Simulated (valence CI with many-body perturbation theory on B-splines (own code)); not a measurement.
**Pa⁸⁴⁺: electric-dipole lines**

Computed by configuration interaction combined with many-body perturbation theory (CI+MBPT): five valence electrons over a frozen Dirac-Fock core [He], radial functions for each j: 11 s, 11 p, 10 d, 8 f, 5 g, 2 h, with the one-electron correlation potential Σ1 (screened to all orders), the two-electron term Σ2, the three-electron term Σ3, Breit, model QED; selected single and double excitations, second order for the rest, scaled by the run's own slope (own B-spline code, finite nucleus).

The last digits are not significant, and no measured levels were compared; by estimate large intervals hold to a few tenths of a per cent, small ones and those within an open d or f shell to about a per cent. Among the levels kept, up to 7300 cm⁻¹ of a level comes from second order outside the variational space, and about a tenth of that is noise between levels of different J, which matters for small intervals.

Lines 1 to 50 of 600 in falling wavelength, among levels below 1691.3 Ry, chosen from the strongest by gf and those to the six lowest levels. Wavelengths and rates use the calculated energies. Electric multipoles are in the length gauge with retardation, E1 and E2 with the static RPA response of the core. Weak lines are less certain than strong ones. Lines between different terms over intervals too small for the method are left out, as are lines whose strength nearly cancels. The highest levels of a list are the least certain.

Levels are named by their leading jj configuration (3d3/2^4 stands for four electrons in 3d with j = 3/2), which in mixed levels can hold well under half, so a name can repeat and another be missing. Letters in brackets count levels of one name in rising energy.

```tsv
λ vac (Å)	Upper	Lower	A (s⁻¹)	S (a.u.)
740.9	(2s^2 2p1/2^2 5g9/2) J=9/2	(2s^2 2p1/2^2 5f7/2) J=7/2	1.54e+08	3.08e-01
445.7	(2s^2 2p1/2^2 5g7/2) J=7/2	(2s^2 2p1/2^2 5f5/2) J=5/2	6.79e+08	2.37e-01
331.7	(2s^2 2p1/2^2 5f7/2) J=7/2	(2s^2 2p1/2^2 5d5/2) J=5/2	2.92e+09	4.21e-01
173.5	(2s^2 2p1/2^2 5f5/2) J=5/2	(2s^2 2p1/2^2 5d3/2) J=3/2	1.90e+10	2.93e-01
169.5	(2s^2 2p1/2^2 4f7/2) J=7/2	(2s^2 2p1/2^2 4d5/2) J=5/2	6.12e+09	1.18e-01
151.8	(2s^2 2p1/2^2 5d5/2) J=5/2	(2s^2 2p1/2^2 5p3/2) J=3/2	3.64e+10	3.77e-01
89.73	(2s^2 2p1/2^2 4f5/2) J=5/2	(2s^2 2p1/2^2 4d3/2) J=3/2	3.83e+10	8.19e-02
76.98	(2s^2 2p1/2^2 4d5/2) J=5/2	(2s^2 2p1/2^2 4p3/2) J=3/2	1.01e+11	1.37e-01
58.31	(2s 2p1/2 2p3/2^2 3p1/2) J=5/2 [b]	(2s 2p1/2 2p3/2^2 3s) J=7/2	3.64e+10	2.14e-02
48.88	(2s^2 2p1/2^2 5d3/2) J=3/2	(2s^2 2p1/2^2 5p1/2) J=1/2	8.67e+11	2.00e-01
47.22	(2s^2 2p1/2^2 5p3/2) J=3/2	(2s^2 2p1/2^2 5s) J=1/2	1.03e+12	2.14e-01
33.35	(2s 2p1/2 2p3/2^2 3d5/2) J=11/2	(2s^2 2p3/2^2 3d5/2) J=9/2	2.18e+11	4.78e-02
33.25	(2s 2p1/2 2p3/2^2 3d5/2) J=7/2 [b]	(2s 2p1/2 2p3/2^2 3p3/2) J=5/2 [b]	1.58e+11	2.29e-02
33.03	(2s 2p1/2^2 2p3/2 3d5/2) J=9/2	(2s 2p1/2^2 2p3/2 3p3/2) J=7/2	2.36e+11	4.20e-02
32.72	(2s 2p1/2^2 2p3/2 3d5/2) J=7/2 [a]	(2s 2p1/2^2 2p3/2 3p3/2) J=5/2 [a]	2.59e+11	3.58e-02
32.69	(2s 2p1/2 2p3/2^2 3d5/2) J=9/2 [b]	(2s 2p1/2 2p3/2^2 3p3/2) J=7/2 [b]	2.01e+11	3.47e-02
32.65	(2s 2p1/2 2p3/2^2 3d5/2) J=7/2 [e]	(2s 2p1/2 2p3/2^2 3p3/2) J=5/2 [e]	2.70e+11	3.71e-02
32.55	(2s 2p1/2^2 2p3/2 3d5/2) J=3/2 [b]	(2s 2p1/2^2 2p3/2 3p3/2) J=1/2 [b]	2.27e+11	1.55e-02
32.50	(2s^2 2p1/2 2p3/2 3d5/2) J=7/2 [b]	(2s^2 2p1/2 2p3/2 3p3/2) J=5/2 [b]	1.65e+11	2.23e-02
32.40	(2s 2p1/2^2 2p3/2 3d5/2) J=5/2 [b]	(2s 2p1/2^2 2p3/2 3p3/2) J=3/2 [b]	2.70e+11	2.72e-02
32.40	(2s^2 2p1/2 2p3/2 3d5/2) J=5/2 [b]	(2s^2 2p1/2 2p3/2 3p3/2) J=3/2 [b]	1.52e+11	1.53e-02
32.22	(2s^2 2p1/2 2p3/2 3d5/2) J=7/2 [a]	(2s^2 2p1/2 2p3/2 3p3/2) J=5/2 [a]	2.45e+11	3.23e-02
32.20	(2s 2p1/2 2p3/2^2 3d5/2) J=9/2 [a]	(2s 2p1/2 2p3/2^2 3p3/2) J=7/2 [a]	3.12e+11	5.15e-02
32.18	(2s 2p1/2 2p3/2^2 3d5/2) J=5/2 [d]	(2s 2p1/2 2p3/2^2 3p3/2) J=3/2 [d]	2.05e+11	2.02e-02
32.12	(2s 2p1/2^2 2p3/2 3d5/2) J=9/2	(2s^2 2p1/2 2p3/2 3d5/2) J=7/2 [b]	9.20e+10	1.50e-02
32.06	(2s 2p1/2^2 2p3/2 3d5/2) J=7/2 [b]	(2s 2p1/2^2 2p3/2 3p3/2) J=5/2 [b]	3.29e+11	4.28e-02
32.05	(2s 2p1/2 2p3/2^2 3d5/2) J=7/2 [a]	(2s 2p1/2 2p3/2^2 3p3/2) J=5/2 [a]	2.48e+11	3.22e-02
32.01	(2s 2p1/2 2p3/2^2 3d5/2) J=7/2 [c]	(2s 2p1/2 2p3/2^2 3p3/2) J=5/2 [c]	2.76e+11	3.57e-02
31.92	(2s^2 2p3/2^2 3d5/2) J=5/2 [b]	(2s^2 2p3/2^2 3p3/2) J=3/2 [b]	2.40e+11	2.31e-02
31.92	(2s 2p1/2 2p3/2^2 3d5/2) J=7/2 [d]	(2s 2p1/2 2p3/2^2 3p3/2) J=5/2 [d]	2.54e+11	3.26e-02
31.90	(2s^2 2p1/2^2 3d5/2) J=5/2	(2s^2 2p1/2^2 3p3/2) J=3/2	3.29e+11	3.16e-02
31.69	(2s 2p1/2 2p3/2^2 3d5/2) J=5/2 [c]	(2s 2p1/2 2p3/2^2 3p3/2) J=3/2 [c]	3.21e+11	3.03e-02
31.69	(2s^2 2p1/2 2p3/2 3d5/2) J=9/2	(2s^2 2p1/2 2p3/2 3p3/2) J=7/2	3.32e+11	5.22e-02
31.61	(2s 2p1/2 2p3/2^2 3d5/2) J=9/2 [c]	(2s 2p1/2 2p3/2^2 3p3/2) J=7/2 [c]	3.40e+11	5.31e-02
31.40	(2s 2p1/2^2 2p3/2 3d5/2) J=5/2 [a]	(2s 2p1/2^2 2p3/2 3p3/2) J=3/2 [a]	1.59e+11	1.46e-02
31.39	(2s 2p1/2 2p3/2^2 3d5/2) J=5/2 [e]	(2s 2p1/2 2p3/2^2 3p3/2) J=3/2 [e]	2.42e+11	2.22e-02
31.21	(2s 2p1/2 2p3/2^2 3d5/2) J=11/2	(2s 2p1/2 2p3/2^2 3p3/2) J=9/2	1.09e+11	1.97e-02
30.92	(2s 2p1/2 2p3/2^2 3p3/2) J=7/2 [b]	(2s^2 2p3/2^2 3p3/2) J=5/2	2.22e+11	2.59e-02
30.82	(2s^2 2p1/2 2p3/2 3d5/2) J=5/2 [a]	(2s^2 2p1/2 2p3/2 3p3/2) J=3/2 [a]	2.34e+11	2.03e-02
30.72	(2s^2 2p3/2^2 3d5/2) J=9/2	(2s^2 2p3/2^2 3p3/2) J=7/2	3.27e+11	4.67e-02
28.51	(2s 2p1/2 2p3/2^2 3d5/2) J=5/2 [a]	(2s 2p1/2 2p3/2^2 3p3/2) J=5/2 [a]	1.72e+11	1.18e-02
28.40	(2s 2p1/2 2p3/2^2 3d5/2) J=7/2 [b]	(2s^2 2p3/2^2 3d5/2) J=7/2	1.38e+11	1.25e-02
28.14	(2s^2 2p3/2^2 3d5/2) J=5/2 [a]	(2s^2 2p3/2^2 3p3/2) J=5/2	1.81e+11	1.19e-02
26.44	(2s 2p1/2^2 2p3/2^2) J=5/2	(2s^2 2p1/2 2p3/2^2) J=5/2	3.59e+10	1.96e-03
25.30	(2s 2p1/2^2 2p3/2^2) J=5/2	(2s^2 2p1/2 2p3/2^2) J=3/2	4.94e+10	2.37e-03
24.48	(2s^2 2p1/2^2 4d3/2) J=3/2	(2s^2 2p1/2^2 4p1/2) J=1/2	2.47e+12	7.16e-02
23.79	(2s^2 2p1/2^2 4p3/2) J=3/2	(2s^2 2p1/2^2 4s) J=1/2	3.14e+12	8.34e-02
23.11	(2s 2p1/2^2 2p3/2^2) J=1/2	(2s^2 2p1/2 2p3/2^2) J=1/2	1.18e+11	1.44e-03
20.19	(2s 2p1/2^2 2p3/2^2) J=3/2	(2s^2 2p1/2 2p3/2^2) J=5/2	1.39e+11	2.27e-03
11.16	(2s^2 2p1/2^2 6s) J=1/2	(2s^2 2p1/2^2 5p3/2) J=3/2	2.24e+13	3.07e-02
```

Timing: the calculation behind this took 2.3 min on one thread of Arm Neoverse V1. The host was shared with other jobs, which can slow a run.
